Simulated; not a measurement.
Saddle point of C₂H₁₀SSi, closed shell (CH₆SSi ([CH3][SiH2][SH]) + CH₄ → C₂H₈Si (C[SiH2]C) + H₂S; bonds formed: Si1–C7, S2–H6; bonds broken: Si1–S2, H6–C7), PBE0-D4/def2-TZVP structure:

```
14
angstrom
Si -0.7765 -0.2033 0.2665
S 1.1990 -1.8800 0.1535
H -1.8335 0.7991 -0.1204
H -1.5480 -1.4631 0.3484
C 0.0274 0.6179 1.7328
H 0.4467 -0.6751 -0.9649
C -0.0730 0.2240 -1.7346
H 2.2008 -1.0251 0.4238
H 0.8634 1.2392 1.3997
H -0.6969 1.2716 2.2258
H 0.4182 -0.1220 2.4300
H -1.0247 0.0278 -2.2253
H 0.0619 1.2860 -1.5319
H 0.7352 -0.0971 -2.4035
```

Energies are electronic, without zero-point energy. Barriers and step energies count from the start structure reached by relaxing down the imaginary mode; all methods use the PBE0-D4 structures, on which another method's saddle can fall below an end. Computed with an electronic-structure code (basis: def2-TZVPP, with def2-QZVPP for the basis limit); correlated methods freeze the cores. B3LYP uses VWN-RPA correlation. Extrapolation: Hartree–Fock as exp(−7.88 √X), correlation as X^−2.97.

| method | barrier (eV) | step energy (eV) |
| --- | --- | --- |
| SPW92 | 2.299 | 0.603 |
| PBE-D4 | 2.647 | 0.671 |
| BLYP-D4 | 2.877 | 0.659 |
| r2SCAN-D4 | ? | 0.691 |
| B97M-V | 3.018 | 0.676 |
| PBE0-D4 | 2.840 | 0.674 |
| B3LYP-D4 | 3.026 | 0.663 |
| r2SCAN0-D4 | 2.943 | 0.688 |
| BHLYP-D4 | 3.265 | 0.675 |
| CAM-B3LYP-D4 | 3.126 | 0.635 |
| wB97X-V | 3.102 | 0.649 |
| wB97M-V | 3.014 | 0.640 |
| B2PLYP | 3.125 | 0.673 |
| PBE-QIDH | ? | 0.683 |
| RPA on PBE | 3.108 | 0.610 |
| HF | 3.897 | 0.695 |
| MP2 | ? | 0.682 |
| CCSD | 3.246 | 0.635 |
| CCSD(T) | 3.108 | 0.640 |

(1) Fill in the withheld barriers. (Judge from chemistry; the value comes from the calculation.)

No T1 diagnostic of these runs exceeds 0.011. The start structure is not quite a true minimum (one mode of 30i cm⁻¹).

Results:

(1) The calculation gives: PBE-QIDH 3.003; r2SCAN-D4 2.820; MP2 3.027 eV. Each is the energy of the saddle less that of the start structure, by the same method.

For comparison, the barrier by CCSD(T) at an estimated basis limit (MP2 extrapolated from triple and quadruple zeta, plus CCSD(T) − MP2 in triple zeta) is 3.064 eV.

Labels in which every atom is bracketed show which atoms are joined, not bond orders.

For scale, one of the runs: CCSD(T)/def2-TZVPP, 286 basis functions, launched by `dft run in.yaml --threads 8 --pin off --events-out ev --progress --plain --max-ram 19148MiB`. Hardware: 8 CPU threads of an Intel Xeon 6975P-C, shared host. Wall time 37 s; peak host memory 8.8 GiB.
